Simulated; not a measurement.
Computed with an electronic-structure code on PBE0-D4/def2-TZVP structures; ΔE is electronic, products minus reactants. CCSD(T)/CBS adds triple-zeta CCSD(T) − MP2 to the extrapolated MP2 energy (def2 sets, frozen cores). This one scheme is used for every species. One conformer a species, not always the lowest.

`CB(C=S)CCl` + CH₄ → `CB(C)CCl` + `C=S`  (formal exchange of groups at a B–C bond)

| species | CCSD(T)/CBS(def2) energy (Eh) |
| --- | --- |
| `CB(C=S)CCl` | -1000.10285 |
| CH₄ | -40.46206 |
| `CB(C)CCl` | -603.56634 |
| `C=S` | -436.98974 |

**Question.** Work out ΔE.

**Answer.** ΔE = (-603.56634) + (-436.98974) − (-1000.10285) − (-40.46206) = 0.00883 Eh = +23.2 kJ/mol.

Largest T1 diagnostic among the species: 0.016.

The D4 term adds +5.6 kJ/mol with B3LYP and +3.2 kJ/mol with PBE0; it sums over pairs of atoms, weighted by their polarisabilities, and B3LYP, whose exchange is more repulsive, gets the larger term. In def2-TZVPP, CCSD(T) changes the Hartree–Fock value by +7.8 kJ/mol (the triples alone add +3.6 kJ/mol) and MP2 changes it by +12.0 kJ/mol.

B3LYP here is the variant with VWN-RPA as its local correlation; programs differ in this.

Wall-clock times of runs on species here (4 to 13 atoms): PBE0-D4/def2-TZVPP single point (4 runs), 0.25 to 4.8 s each; CCSD(T)/def2-TZVPP single point (4 runs), 0.55 s to 6.1 min each. They ran on 2 to 4 threads of various Arm Neoverse and Intel Xeon processors (where recorded). Some hosts were shared, and the program was a development build.
